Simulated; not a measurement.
```yaml
crystal:
  periodic: [false, false, false]
  atoms:
    - {symbol: O, position_ang: [-0.908653, 0.806288, 0.976845]}
    - {symbol: Si, position_ang: [0.690937, 0.663420, 0.166424]}
    - {symbol: Ge, position_ang: [1.542162, -1.526061, 1.151777]}
    - {symbol: C, position_ang: [-0.150713, 0.471792, -1.559408]}
    - {symbol: Ga, position_ang: [-2.080574, 0.546805, -1.086768]}
    - {symbol: H, position_ang: [-1.037602, 0.956244, 1.893406]}
    - {symbol: H, position_ang: [1.512375, 1.705545, 0.582891]}
    - {symbol: H, position_ang: [1.603675, -1.342024, 2.656240]}
    - {symbol: H, position_ang: [0.556022, -2.652092, 0.576147]}
    - {symbol: H, position_ang: [3.043075, -1.610151, 0.563688]}
    - {symbol: H, position_ang: [0.230844, 1.318347, -2.189578]}
    - {symbol: H, position_ang: [0.364673, -0.454025, -1.989802]}
    - {symbol: H, position_ang: [-2.608820, 1.914121, -1.198615]}
    - {symbol: H, position_ang: [-2.675194, -0.641296, -0.876369]}
basis:
  gaussian: {orbitals: cc-pVDZ}
hamiltonian: {xc: {name: HF}}
correlation: {method: mp2, frozen_orbitals: {O: 9}}
```

```sh
$ dft run in.yaml --threads 2 --pin off --events-out ev --progress --plain --max-ram 32768MiB --backend cpu
```

It prints (some lines left out):

```
Functional definition: HF
Error: "frozen_orbitals" has no count for Si
```

Question: What is wrong with this run?

Answer: Frozen orbitals are typed for one element alone, and the program wants a count for each. The input was rejected before any iteration.
